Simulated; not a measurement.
Results at the PBE0-D4/def2-TZVP geometry: HOMO–LUMO gap (PBE0/def2-TZVPP) 5.57 eV; HOMO–LUMO gap (B3LYP/def2-TZVPP) 5.15 eV; LUMO energy (ωB97M-V/def2-TZVPP) -0.70 eV.

Question: Which molecule gave them?
A. `[BH2][GeH]([CH3])[F]`
B. `BCC(F)Br`
C. `CBCS`
D. `N[SiH](O)CCl`

Answer: A. The others give `CBCS`: 7.57, 7.07, 1.79; `N[SiH](O)CCl`: 7.93, 7.41, 2.03; `BCC(F)Br`: 6.32, 5.82, 0.14.

B3LYP here is the variant with VWN-RPA as its local correlation; programs differ in this.

Wall time of a run on species here: PBE0-D4/def2-TZVP vibrational analysis, 3.7 min. It ran on 2 threads of Arm Neoverse V1. Shared host; development build.
